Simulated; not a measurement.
`OC(O)=[CH][SnH3]` + `N=C=O` → `O=C=[N][SnH3]` + `C=C(O)O`  (ligand exchange at the Sn–C bond)

Calculated with an electronic-structure code (gas phase, PBE0-D4/def2-TZVP geometries, no zero-point term in ΔE). CCSD(T)/CBS is the MP2 limit (def2-TZVPP, def2-QZVPP) plus CCSD(T) − MP2 in def2-TZVPP, frozen cores. This one scheme is used for every species. Functionals use def2-TZVPP. Elements past krypton have def2 core potentials. For Sn outer-core shells are correlated without core-valence functions, which leaves a few kJ/mol of doubt a bond. Each species was taken in one conformer, which may not be the lowest.

CCSD(T)/CBS gives -50.3 kJ/mol.

Q: Another level gave -43.4 kJ/mol. Which?
A. MP2/def2-TZVPP
B. PBE/def2-TZVPP
C. CCSD/def2-TZVPP
D. HF/def2-TZVPP

A: B. PBE -43.4, MP2/def2-TZVPP -49.8, CCSD/def2-TZVPP -55.6, HF/def2-TZVPP -81.4 kJ/mol.

Largest T1 diagnostic among the species: 0.018.

From PBE to PBE0 (25 % exact exchange), in def2-TZVPP and without D4, ΔE moves by −5.5 kJ/mol. The D4 term adds +4.6 kJ/mol with B3LYP and +2.5 kJ/mol with PBE0; it sums over pairs of atoms, weighted by their polarisabilities, and B3LYP, whose exchange is more repulsive, gets the larger term. In def2-TZVPP, CCSD(T) changes the Hartree–Fock value by +30.6 kJ/mol (the triples alone add +4.8 kJ/mol) and MP2 changes it by +31.6 kJ/mol.

B3LYP here is the variant with VWN-RPA as its local correlation; programs differ in this.

CCSD(T)/CBS has its own doubt, a few kJ/mol and more with outer-core shells, so smaller differences from it don't rank the levels.

Wall times of runs on species here (4 to 11 atoms): PBE0-D4/def2-TZVPP single point (4 runs), 1.1 to 2.5 s each on 2 to 4 threads; PBE0-D4/def2-TZVP relaxation (4 runs), 8 to 29 s each on 2 to 4 threads; CCSD(T)/def2-QZVPP single point, 28 s on 2 threads; PBE0-D4/def2-TZVP vibrational analysis (3 runs), 16 to 49 s each on 2 to 4 threads. The processor was Arm Neoverse V2 (where recorded). Some hosts were shared with other jobs. The program was a development build.
